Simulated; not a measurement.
Consider the substitution at a C–C bond: `CCCCc1ccccc1` + H–F → `FCc1ccccc1` + propane.

Gas-phase electronic energies from the program, PBE0-D4/def2-TZVP geometries. CCSD(T)/CBS adds triple-zeta CCSD(T) − MP2 to the extrapolated MP2 energy (def2 sets, frozen cores). This one scheme is used for every species. Functionals use def2-TZVPP. B3LYP here is the variant with VWN-RPA as its local correlation; programs differ in this. Each species was taken in one conformer, which may not be the lowest.

`CCCCc1ccccc1`:

```xyz
24

C    -0.404   -0.360   -3.486
C     0.443    0.659   -2.740
C     0.669    0.324   -1.272
C    -0.604    0.342   -0.427
C    -0.328    0.060    1.019
C    -0.339   -1.243    1.507
C    -0.039   -1.512    2.834
C     0.278   -0.476    3.699
C     0.291    0.828    3.227
C    -0.009    1.090    1.899
H    -1.419   -0.418   -3.087
H    -0.485   -0.106   -4.545
H     0.036   -1.360   -3.417
H     1.417    0.743   -3.232
H    -0.021    1.649   -2.816
H     1.138   -0.663   -1.187
H     1.381    1.035   -0.841
H    -1.084    1.322   -0.527
H    -1.314   -0.397   -0.810
H    -0.592   -2.059    0.836
H    -0.058   -2.534    3.194
H     0.510   -0.683    4.737
H     0.533    1.646    3.897
H    -0.001    2.114    1.537
```

H–F:

```xyz
2

F    -0.044    0.458    0.006
H     0.044   -0.458   -0.006
```

`FCc1ccccc1`:

Cartesian coordinates in Å:
```
F 2.237 0.258 -1.986
C 0.897 -0.059 -2.008
C 0.293 -0.018 -0.637
C -1.053 -0.335 -0.480
C -1.640 -0.303 0.773
C -0.886 0.046 1.886
C 0.454 0.362 1.733
C 1.044 0.331 0.476
H 0.398 0.655 -2.672
H 0.799 -1.060 -2.443
H -1.648 -0.610 -1.346
H -2.689 -0.552 0.884
H -1.344 0.071 2.868
H 1.049 0.636 2.597
H 2.091 0.577 0.355
```

`CCC`:

Cartesian coordinates in Å:
```
C -1.146 0.549 0.191
C 0.269 0.118 0.540
C 0.947 -0.637 -0.591
H -1.774 -0.315 -0.042
H -1.152 1.204 -0.685
H -1.618 1.091 1.014
H 0.865 0.999 0.801
H 0.248 -0.509 1.438
H 1.962 -0.939 -0.322
H 1.010 -0.021 -1.492
H 0.388 -1.541 -0.850
```

```
             level  ΔE (kJ/mol)  difference from CCSD(T)/CBS
            PBE-D4         39.2                        -14.7
         r2SCAN-D4         35.1                        -18.8
          B3LYP-D4         35.3                        -18.6
               PBE         29.1                        -24.8
              PBE0         34.1                        -19.8
    MP2/def2-TZVPP         62.6                          8.7
SCS-MP2/def2-TZVPP         50.5                         -3.4
CCSD(T)/def2-TZVPP         49.7                         -4.2
     HF/def2-QZVPP         17.0                        -36.9
     MP2/CBS(def2)         66.8                         12.9
       CCSD(T)/CBS         53.9                            0
```

Largest T1 diagnostic among the species: 0.010.

In def2-TZVPP, CCSD(T) changes the Hartree–Fock value by +33.3 kJ/mol (the triples alone add +3.9 kJ/mol) and MP2 changes it by +46.2 kJ/mol. From PBE to PBE0 (25 % exact exchange), in def2-TZVPP and without D4, ΔE moves by +5.0 kJ/mol.

CCSD(T)/CBS has its own doubt, a few kJ/mol and more with outer-core shells, so smaller differences from it don't rank the levels.

Wall times of runs on species here (2 to 24 atoms): CCSD(T)/def2-QZVPP single point, 0.75 s on 2 threads; PBE0-D4/def2-TZVPP single point (4 runs), 0.15 to 12 s each on 2 to 6 threads, plus one NVIDIA H100 GPU for one of the runs; B3LYP-D4/def2-TZVPP single point (4 runs), 0.25 to 19 s each on 2 to 6 threads, plus one NVIDIA H100 GPU for one of the runs; PBE0-D4/def2-TZVP relaxation (4 runs), 0.76 to 52 s each on 2 to 6 threads, plus one NVIDIA H100 GPU for one of the runs; MP2/def2-QZVPP single point (3 runs), 8.5 s to 2.1 min each on 2 to 6 threads, plus one NVIDIA H100 GPU for one of the runs; PBE0-D4/def2-TZVP vibrational analysis (3 runs), 1.2 s to 10 min each on 2 to 4 threads. The processor was Arm Neoverse V1 (where recorded). Some hosts and some GPUs were shared with other jobs. The program was a development build.
